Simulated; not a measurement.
Values are calculated unless marked as measured or tabulated.
Exchange energies: the exact (Fock) value of the Kohn-Sham orbitals and density-functional approximations, in hartree. Species: P3+ [Ne] 3s2; Cd+ [Kr] 4d10 5s1; C2+ [He] 2s2; Rg [Rn] 5f14 6d10 7s1. Level of theory: non-relativistic Kohn-Sham, PBE, spin-polarised, spherical densities, point nucleus (a radial shooting solver on a logarithmic mesh with Libxc functionals). Every spin shell is full or empty, so the densities are truly spherical. Functionals are evaluated on that one density, not self-consistently.

| functional | P3+ | Cd+ | C2+ | Rg |
|---|---|---|---|---|
| exact | -21.6239 | -148.651 | -4.30517 | -586.915 |
| LDA | -19.839 | -141.34 | -3.7527 | -567.58 |
| PBEsol | -20.854 | -145.26 | -4.0784 | -577.55 |
| RPBE | -21.653 | -148.33 | -4.3319 | -585.37 |
| WC | -21.274 | -147.37 | -4.1754 | -583.60 |
| B86b | -21.659 | -148.67 | -4.3015 | -586.60 |
| EV93 | -21.954 | -148.28 | -4.5051 | -583.31 |
| APBE | -21.775 | -149.15 | -4.3320 | -587.82 |
| TPSS | -21.687 | -148.27 | -4.3270 | -583.85 |
| SCAN | -21.679 | -148.93 | -4.2919 | -586.58 |
| r2SCAN | -21.625 | -148.53 | -4.2888 | -585.33 |
| MS2 | -21.663 | -147.82 | -4.3300 | -582.77 |
| Tao-Mo | -21.616 | -147.49 | -4.3340 | -581.96 |
| TASK | -20.959 | -145.31 | -4.1886 | -577.42 |
| MVS | -21.563 | -148.78 | -4.2821 | -586.95 |

Cost: 4 timed runs behind this needed 0.13 to 0.54 s of wall time each, on one thread (processor not recorded).
